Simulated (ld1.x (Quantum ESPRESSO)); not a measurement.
# Rh PAW: all-electron and pseudo phase curves

- Element: Rh
- Generator: ld1.x (Quantum ESPRESSO) 7.5
- Type: PAW
- Functional: PBE
- Relativity: scalar-relativistic
- Frozen core: [Kr]
- Valence charge: 9
- Reference configuration: 4d8 5s0 5p0 (charge +1)
- Partial waves: 5s (bound, empty): rcut 1.55, rcutus 1.80 bohr; 5s channel at -0.35 Ry: rcut 1.55, rcutus 1.80 bohr; 5p (bound, empty): rcut 2.60, rcutus 3.00 bohr; 5p channel at 3.8 Ry: rcut 2.60, rcutus 3.00 bohr; 4d (bound): rcut 1.00, rcutus 1.15 bohr; 4d channel at 2.95 Ry: rcut 1.00, rcutus 1.15 bohr
- Local potential: all-electron potential smoothed inside 2.10 bohr (lloc = -1)
- Core correction: Bessel-smoothed model core inside 0.80 bohr
- Augmentation charge: PSQ, inside the norm-conserving radii

The phase is arctan(r·u′/u) with u = r·R(r), unwrapped; energies in Ry, scanned from -3 to 5 Ry. A pole is an energy at which the radial function vanishes at the test radius. The pseudo phase is shifted by a multiple of π to meet the all-electron one at the reference energy, and phase errors are pseudo minus all-electron; the curves can meet again beyond the range given. Levels narrower than the energy grid can be missing from the lists of poles.

```tsv
channel	radius (bohr)	reference energy (Ry)	poles, all-electron	poles, pseudo	unbroken range about the reference energy with phases within 0.05 rad	phase error 1 Ry above the reference energy (rad)
s	3.24	-0.79	0.12	0.12	the whole range	-0.000
p	3.24	-0.46	0.99	0.98	the whole range	-0.002
d	3.24	-1.00	-0.90, 2.69	-0.90, 2.69	the whole range	+0.000
```

Note: ghost state, extra bound levels that the all-electron valence spectrum of the same l lacks: s at -88.5 eV. A true bound ghost makes a file unfit for plane-wave use.

Phases in the p channel:

```csv
E (Ry),all-electron,pseudo
-3.00,1.364,1.362
-2.52,1.336,1.335
-2.04,1.295,1.293
-1.56,1.224,1.222
-1.08,1.066,1.065
-0.60,0.480,0.479
-0.12,-0.987,-0.989
0.36,-1.403,-1.406
0.84,-1.542,-1.544
1.32,-1.622,-1.625
1.80,-1.691,-1.696
2.28,-1.776,-1.782
2.76,-1.928,-1.937
3.24,-2.412,-2.426
3.72,-3.874,-3.874
4.20,-4.386,-4.389
4.68,-4.535,-4.546
```

The run behind this took 2.6 s on one thread (processor not recorded).
